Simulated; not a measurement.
Program: an electronic-structure code. Geometries: PBE0-D4/def2-TZVP. ΔE: electronic, gas phase. CBS: MP2 limit from def2 TZ/QZ plus the TZ coupled-cluster correction, frozen cores. This one scheme is used for every species. Functionals use def2-TZVPP. B3LYP here is the variant with VWN-RPA as its local correlation; programs differ in this. Each species was taken in one conformer, which may not be the lowest.

Consider the redistribution: `CC[SiH2]F` + `BN([SiH2][SiH3])[SiH2]Cl` → `CC[SiH](F)[SiH3]` + `BN([SiH3])[SiH2]Cl`.

`CC[SiH2]F`:

Z-matrix (Å, degrees):
```
C
C 1 1.527
H 1 1.092 2 111.3
H 1 1.093 2 111.5 3 120.1
H 1 1.093 2 111.4 3 -119.8
Si 2 1.859 1 114.0 3 60.3
H 2 1.097 1 110.7 3 -178.9
H 2 1.096 1 110.7 3 -61.9
F 6 1.606 2 109.3 1 -59.8
H 6 1.486 2 111.3 1 58.2
H 6 1.486 2 111.7 1 -178.5
```

`BN([SiH2][SiH3])[SiH2]Cl`:

Z-matrix (Å, degrees):
```
Si
N 1 1.770
Si 1 2.340 2 110.9
H 1 1.486 2 108.7 3 -122.7
H 1 1.489 2 106.8 3 120.3
B 2 1.412 1 118.6 3 73.7
Si 2 1.734 1 120.3 3 -104.4
H 3 1.487 1 109.7 2 -57.5
H 3 1.486 1 110.1 2 62.5
H 3 1.488 1 109.7 2 -177.2
H 6 1.198 2 120.2 1 -178.3
H 6 1.200 2 119.1 1 1.9
Cl 7 2.057 2 109.3 1 61.3
H 7 1.479 2 110.4 1 -55.3
H 7 1.476 2 109.5 1 -179.8
```

`CC[SiH](F)[SiH3]`:

Z-matrix (Å, degrees):
```
C
C 1 1.527
H 1 1.092 2 111.3
H 1 1.093 2 111.4 3 -120.1
H 1 1.093 2 111.3 3 119.8
Si 2 1.866 1 113.7 3 -60.0
H 2 1.096 1 110.6 3 62.3
H 2 1.097 1 110.7 3 179.4
Si 6 2.346 2 112.6 1 178.9
F 6 1.612 2 108.7 1 58.6
H 6 1.491 2 109.8 1 -57.5
H 9 1.488 6 110.7 2 -58.1
H 9 1.487 6 111.3 2 -179.3
H 9 1.490 6 109.0 2 61.0
```

`BN([SiH3])[SiH2]Cl`:

Cartesian coordinates in Å:
```
B -1.249 0.151 -1.117
N -0.184 0.082 -0.193
Si -0.590 0.056 1.521
Si 1.462 -0.030 -0.729
Cl 2.219 -1.886 -0.279
H -1.031 0.137 -2.295
H -2.375 0.227 -0.705
H 0.684 0.097 2.283
H -1.331 -1.183 1.856
H -1.416 1.241 1.854
H 2.300 0.950 -0.005
H 1.510 0.157 -2.192
```

```
             level  ΔE (kcal/mol)  difference from CCSD(T)/CBS
            PBE-D4            1.5                         -0.1
         r2SCAN-D4            1.4                         -0.2
           PBE0-D4            1.7                          0.1
          B3LYP-D4            1.7                          0.1
           ωB97X-V            1.4                         -0.2
           ωB97M-V            1.6                          0.0
              PBE0            1.1                         -0.5
    MP2/def2-TZVPP            1.9                          0.3
SCS-MP2/def2-TZVPP            1.6                          0.0
   CCSD/def2-TZVPP            1.5                         -0.1
CCSD(T)/def2-TZVPP            1.7                          0.1
     HF/def2-QZVPP            0.7                         -0.9
    MP2/def2-QZVPP            1.9                          0.3
SCS-MP2/def2-QZVPP            1.6                          0.0
      HF/CBS(def2)            0.7                         -0.9
    CCSD/CBS(def2)            1.5                         -0.1
       CCSD(T)/CBS            1.6                            0
```

Largest T1 diagnostic among the species: 0.012.

The D4 term adds +1.0 kcal/mol with B3LYP and +0.6 kcal/mol with PBE0; it sums over pairs of atoms, weighted by their polarisabilities, and B3LYP, whose exchange is more repulsive, gets the larger term. In def2-TZVPP, CCSD(T) changes the Hartree–Fock value by +1.0 kcal/mol (the triples alone add +0.1 kcal/mol) and MP2 changes it by +1.2 kcal/mol.

CCSD(T)/CBS has its own doubt, a few kJ/mol and more with outer-core shells, so smaller differences from it don't rank the levels.

Wall times of runs on species here (11 to 15 atoms): PBE-D4/def2-TZVPP single point (4 runs), 2.8 to 4.9 s each on 2 to 4 threads, plus one NVIDIA H100 GPU for one of the runs; r2SCAN-D4/def2-TZVPP single point (4 runs), 4.6 to 6 s each on 2 to 4 threads, plus one NVIDIA H100 GPU for one of the runs; wB97X-V/def2-TZVPP single point (4 runs), 7.5 to 11 s each on 2 to 4 threads, plus one NVIDIA H100 GPU for one of the runs; MP2/def2-QZVPP single point (3 runs), 9.5 to 34 s each on 2 to 4 threads, plus one NVIDIA H100 GPU for one of the runs; PBE0-D4/def2-TZVP relaxation (4 runs), 22 to 76 s each on 2 to 4 threads, plus one NVIDIA H100 GPU for 2 of the runs; PBE0-D4/def2-TZVP vibrational analysis (3 runs), 1.7 to 4.4 min each on 2 to 4 threads, plus one NVIDIA H100 GPU for one of the runs. They ran on various AMD EPYC, Arm Neoverse and Intel Xeon processors. The hosts and some GPUs were shared, so the times are rough. The program was a development build.
